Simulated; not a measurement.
All-electron atom: Mn4+ in [Ne] 3s1.75 3p6 3d3 4d0.25 (fractional occupations, a model configuration).

Calculated with a radial shooting solver on a logarithmic mesh with Libxc functionals: Dirac Kohn-Sham, PBEsol, spin-unpolarised, spherical densities, finite nucleus; open shells fill j = l - 1/2 first; Fermi nuclear charge, rms radius 3.7057 fm.

Energy parts (Ry):
total: -2304.30319
kinetic: 2333.90845
electron-nucleus: -5413.72403
Hartree: 873.46473
exchange-correlation: -97.95233

Orbitals (lengths in bohr, moments of r in powers of bohr; r(90%) holds 90 % of the orbital's charge):
orbital  occ.  eigenvalue (Ry)  r(90%)   <1/r>     <r^2>  small-component weight
1s1/2       2        -476.6276   0.109   24.91  0.004995                8.06e-03
2s1/2       2        -59.31364   0.434   5.319   0.09228                1.46e-03
2p1/2       2        -51.49255   0.403   5.263   0.07404                1.44e-03
2p3/2       4        -50.72728   0.407   5.177   0.07569                1.43e-03
3s1/2    1.75        -10.68680    1.24   1.706    0.7929                3.32e-04
3p1/2       2         -8.41708    1.31   1.596    0.8668                2.99e-04
3p3/2       4         -8.31570    1.32   1.577    0.8819                2.95e-04
3d3/2       3         -4.68379    1.55   1.328     1.108                2.17e-04
3d5/2       0         -4.67167    1.56   1.324     1.113                2.16e-04
4s1/2       0         -3.18235    3.08  0.6310     5.128                7.59e-05
4p1/2       0         -2.61502    3.44  0.5651     6.334                6.40e-05
4p3/2       0         -2.59904    3.46  0.5609     6.411                6.35e-05
4d3/2    0.25         -1.78453    4.38  0.4475     10.13                4.48e-05
4d5/2       0         -1.78269    4.38  0.4469     10.15                4.47e-05

The highest occupied level is 4d3/2 at -24.280 eV. The configuration is held as typed, so some empty levels lie below it. The electron density at the nucleus is 1.312e+04 e/bohr^3. The density falls to 0.001 e/bohr^3 at r = 3.01 bohr.

Time and hardware: the run behind this needed 0.1 s (wall time) on one thread (processor not recorded).
